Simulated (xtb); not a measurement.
C4H5 (SMILES [CH2]C#CC), doublet, at a GFN2-xTB geometry; GFN2-xTB with ALPB(water) run with xtb.

A correct input:

xtb was given this input:
```
$ xtb mol.xyz --gfn 2 --chrg 0 --uhf 1 --alpb water --json

# file mol.xyz
9

C     -0.01669866    -0.14473260     2.05451619
C     -0.00572650    -0.05021694     0.70569704
C      0.00420741     0.03413279    -0.51310411
C      0.01585773     0.13725248    -1.95067878
H     -0.94506085    -0.19981979     2.59400011
H      0.90273351    -0.16585290     2.61141141
H     -0.00059800     1.18728795    -2.25276024
H      0.91722312    -0.32377874    -2.35724285
H     -0.86013765    -0.35645090    -2.37399048
```

It converges to -10.98157 Eh.

Edit:
```diff
-$ xtb mol.xyz --gfn 2 --chrg 0 --uhf 1 --alpb water --json
+$ xtb mol.xyz --gfn 2 --chrg 0 --uhf 1 --alpb water --gnf2 --json
```

Problem. Predict the outcome of the edited job.

Solution. An option is misspelt. The program ignores the option; the run is otherwise unchanged.

Edit:
```diff
-$ xtb mol.xyz --gfn 2 --chrg 0 --uhf 1 --alpb water --json
+$ xtb mol.xyz --gfn 2 --chrg 0 --uhf 2 --alpb water --json
```

Problem. Predict the outcome of the edited job.

Solution. --uhf was given the multiplicity, not the number of unpaired electrons. The program accepts it and gives the same energy as the correct input, -10.98157 Eh, so here the slip does no harm.

Edit:
```diff
-$ xtb mol.xyz --gfn 2 --chrg 0 --uhf 1 --alpb water --json
+$ xtb mol.xyz --gfn 3 --chrg 0 --uhf 1 --alpb water --json
```

Problem. Predict the outcome of the edited job.

Solution. --gfn 3 names no method. The program accepts it and gives the same energy as the correct input, -10.98157 Eh, so here the slip does no harm.

Edit:
```diff
-$ xtb mol.xyz --gfn 2 --chrg 0 --uhf 1 --alpb water --json
+$ xtb mol.xyz --gfn 2 --uhf 1 --alpb water --json
+# file .CHRG
+1
+
```

Problem. What does the program do after this edit?

Solution. A .CHRG file left from another job sets the charge, as no --chrg was typed. The run ends without an error, but with the wrong result: -10.62581 Eh against -10.98157 Eh for the correct input (223.2 kcal/mol). Signs: gap 1.42 eV in place of 4.37 eV; gradient norm 0.096 Eh/bohr in place of 0.003 Eh/bohr.
